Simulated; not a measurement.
At4+, configuration [Xe] 4f14 5d10 6s1 6p1 7p1 (not the ground configuration).

Method: scalar-relativistic Kohn-Sham, BLYP, spin-polarised, spherical densities, point nucleus; open shells are filled with parallel spins first (spin-orbit coupling, left out, can overturn this in heavy ions); computed with a radial shooting solver on a logarithmic mesh with Libxc functionals.

Energy parts (hartree):
part                       energy
total                 -22864.1958
kinetic                26141.3223
electron-nucleus      -57163.9577
Hartree                 8569.1019
exchange-correlation    -410.6624

Orbitals (lengths in bohr, moments of r in powers of bohr; <r^-3> diverges for s and p1/2; r(90%) holds 90 % of the orbital's charge):
| orbital | occ. | eigenvalue (hartree) | r(90%) | <r^-3> | <r^4> |
|---|---|---|---|---|---|
| 1s up | 1 | -3528.064 | 0.0281 | - | 2.946e-07 |
| 1s down | 1 | -3528.060 | 0.0281 | - | 2.946e-07 |
| 2s up | 1 | -641.0872 | 0.100 | - | 0.00004188 |
| 2s down | 1 | -641.0856 | 0.100 | - | 0.00004188 |
| 2p up | 3 | -545.3284 | 0.0961 | 34200 | 0.00003568 |
| 2p down | 3 | -545.3264 | 0.0961 | 34200 | 0.00003568 |
| 3s up | 1 | -157.7816 | 0.243 | - | 0.001493 |
| 3s down | 1 | -157.7797 | 0.243 | - | 0.001493 |
| 3p up | 3 | -130.6269 | 0.252 | 8045 | 0.001698 |
| 3p down | 3 | -130.6248 | 0.252 | 8045 | 0.001698 |
| 3d up | 5 | -104.2482 | 0.237 | 952.7 | 0.001304 |
| 3d down | 5 | -104.2462 | 0.237 | 952.7 | 0.001304 |
| 4s up | 1 | -38.53716 | 0.520 | - | 0.03180 |
| 4s down | 1 | -38.53392 | 0.520 | - | 0.03179 |
| 4p up | 3 | -29.64754 | 0.562 | 2020 | 0.04310 |
| 4p down | 3 | -29.64404 | 0.562 | 2020 | 0.04308 |
| 4d up | 5 | -19.76686 | 0.603 | 213.7 | 0.05654 |
| 4d down | 5 | -19.76291 | 0.603 | 213.8 | 0.05652 |
| 4f up | 7 | -8.95661 | 0.657 | 45.02 | 0.08069 |
| 4f down | 7 | -8.95230 | 0.657 | 45.03 | 0.08060 |
| 5s up | 1 | -8.65324 | 1.12 | - | 0.6842 |
| 5s down | 1 | -8.64465 | 1.12 | - | 0.6820 |
| 5p up | 3 | -6.08387 | 1.28 | 412.2 | 1.171 |
| 5p down | 3 | -6.07342 | 1.28 | 413.1 | 1.159 |
| 5d up | 5 | -3.22804 | 1.63 | 31.71 | 3.035 |
| 5d down | 5 | -3.20598 | 1.62 | 32.13 | 2.952 |
| 6s up | 1 | -2.34248 | 2.51 | - | 17.33 |
| 6s down | 0 | -2.28234 | 2.53 | - | 17.76 |
| 6p up | 1 | -1.73205 | 2.99 | 70.56 | 34.68 |
| 6p down | 0 | -1.67953 | 3.02 | 68.00 | 36.10 |
| 6d up | 0 | -1.06979 | 4.08 | 4.937 | 117.9 |
| 7s up | 0 | -1.01264 | 4.93 | - | 264.5 |
| 7p up | 1 | -0.81774 | 5.70 | 21.09 | 473.1 |

The highest occupied level is 7p up at -22.252 eV. The configuration is held as typed, so some empty levels lie below it. Spin moment in Bohr magnetons: 3. Summed over all electrons, <r^2> = 54.56 bohr^2, which gives a Langevin (diamagnetic) susceptibility term of -43.2 x 10^-6 cm^3/mol. The density falls to 0.001 e/bohr^3 at r = 4.82 bohr.

Time and hardware: the calculation behind this needed 0.38 s (wall time) on one thread (processor not recorded).
